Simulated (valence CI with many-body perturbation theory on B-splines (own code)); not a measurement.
Forbidden lines of Lr22+

Level of theory: valence CI with perturbative core correlation (CI+MBPT): three valence electrons over a frozen Dirac-Fock core [Xe] 4f14 5d10, a basis of 8 s, 8 p, 9 d, 9 f, 6 g, 3 h, 2 i functions for each j, with the one-electron correlation potential Σ1 (screened to all orders), the two-electron term Σ2, the three-electron term Σ3, Breit, model QED; selected single and double excitations, second order for the rest (own B-spline code, finite nucleus).

No measured spectrum was set against this ion. As an estimate, terms of the open shell hold to a few per cent of their energy, and close levels can change places; configurations with another count of f electrons can be misplaced by thousands of cm⁻¹. Core correlation moves these levels by up to 12000 cm⁻¹, and in measured spectra 5 to 20 % of such shifts remained as error; rates that hang on mixing are uncertain with them.

Lines 1 to 30 of 30 in falling wavelength, among levels below 38.039 eV, chosen from the decays that carry over 1 % of a level's rate. Wavelengths and rates use the calculated energies, so an error of 3000 cm⁻¹ moves a line at 9078 Å by 27 % and its rate by three times that or more. Electric multipoles are in the length gauge, E1 and E2 with the static RPA response of the core. Weak lines are less certain than strong ones. Lines between different terms over intervals too small for the method are left out, as are lines whose strength nearly cancels. The highest levels of a list are the least certain.

Levels are named by their leading jj configuration (3d3/2^4 stands for four electrons in 3d with j = 3/2), which in mixed levels can hold well under half, so a name can repeat and another be missing. Letters in brackets count levels of one name in rising energy.

```
λ vac (Å)                        Upper                        Lower  Type   A (s⁻¹)  Branch %
     9078  (5f5/2 5f7/2 6s) J=11/2 [b]      (5f5/2 5f7/2 6s) J=13/2    M1  6.58e+00       7.1
     5794          (5f7/2^2 6s) J=13/2  (5f5/2 5f7/2 6s) J=11/2 [b]    M1  1.78e+01       2.3
     5483  (5f5/2 5f7/2 6s) J=11/2 [b]   (5f5/2 5f7/2 6s) J=9/2 [b]    M1  2.32e+01      25.0
     5320       (5f5/2 5f7/2 6s) J=1/2   (5f5/2 5f7/2 6s) J=3/2 [a]    M1  5.01e+01      13.8
     5193      (5f5/2 5f7/2 6s) J=13/2  (5f5/2 5f7/2 6s) J=11/2 [a]    M1  1.60e+02     100.0
     4504       (5f5/2 5f7/2^2) J=17/2       (5f5/2 5f7/2^2) J=15/2    M1  7.16e+01      18.4
     4193          (5f7/2^2 6s) J=11/2  (5f5/2 5f7/2 6s) J=11/2 [b]    M1  9.41e+01       8.4
     4116       (5f5/2 5f7/2^2) J=15/2       (5f5/2^2 5f7/2) J=15/2    M1  2.34e+02       2.0
     3744  (5f5/2 5f7/2 6s) J=11/2 [b]   (5f5/2 5f7/2 6s) J=9/2 [a]    M1  4.23e+01      45.5
     3637  (5f5/2 5f7/2 6s) J=11/2 [a]           (5f5/2^2 6s) J=9/2    M1  6.27e+02     100.0
     3537          (5f7/2^2 6s) J=13/2      (5f5/2 5f7/2 6s) J=13/2    M1  1.32e+02      16.9
     3288           (5f5/2^2 6s) J=1/2           (5f5/2^2 6s) J=5/2    E2  2.94e-01       8.0
     3036       (5f5/2 5f7/2 6s) J=1/2           (5f5/2^2 6s) J=1/2    M1  2.19e+02      60.6
     2837           (5f7/2 6s^2) J=7/2           (5f5/2 6s^2) J=5/2    M1  5.07e+02     100.0
     2809       (5f5/2 5f7/2^2) J=15/2       (5f5/2^2 5f7/2) J=13/2    M1  3.96e+02       3.4
     2759           (5f5/2^2 6s) J=1/2           (5f5/2^2 6s) J=3/2    M1  2.78e+00      75.3
     2759           (5f5/2^2 6s) J=1/2           (5f5/2^2 6s) J=3/2    E2  6.17e-01      16.7
     2376          (5f7/2^2 6s) J=11/2   (5f5/2 5f7/2 6s) J=9/2 [b]    M1  3.83e+02      34.3
     2151       (5f5/2 5f7/2^2) J=17/2       (5f5/2^2 5f7/2) J=15/2    M1  3.18e+02      81.6
     2104          (5f7/2^2 6s) J=13/2  (5f5/2 5f7/2 6s) J=11/2 [a]    M1  6.28e+02      80.7
     1978          (5f7/2^2 6s) J=11/2   (5f5/2 5f7/2 6s) J=9/2 [a]    M1  5.52e+02      49.4
     1848          (5f7/2^2 6s) J=11/2  (5f5/2 5f7/2 6s) J=11/2 [a]    M1  5.50e+01       4.9
     1731  (5f5/2 5f7/2 6s) J=11/2 [b]           (5f5/2^2 6s) J=9/2    M1  2.04e+01      22.0
     1653           (5f7/2^2 6s) J=1/2       (5f5/2 5f7/2 6s) J=1/2    M1  8.73e+02      26.8
     1445       (5f5/2 5f7/2 6s) J=1/2           (5f5/2^2 6s) J=3/2    M1  9.02e+01      24.9
     1419           (5f7/2^2 6s) J=1/2   (5f5/2 5f7/2 6s) J=3/2 [b]    M1  1.25e+03      38.4
     1261           (5f7/2^2 6s) J=1/2   (5f5/2 5f7/2 6s) J=3/2 [a]    M1  9.72e+02      29.8
     1225          (5f7/2^2 6s) J=11/2           (5f5/2^2 6s) J=9/2    M1  2.85e+01       2.5
     1070           (5f7/2^2 6s) J=1/2           (5f5/2^2 6s) J=1/2    M1  8.25e+01       2.5
    511.6           (6s^2 6p1/2) J=1/2           (5f5/2 6s^2) J=5/2    E2  6.38e+03       3.8
```

Cost: the run behind this needed 3 min (wall time) on one thread of Arm Neoverse V1. The host was shared, so the time is rough.
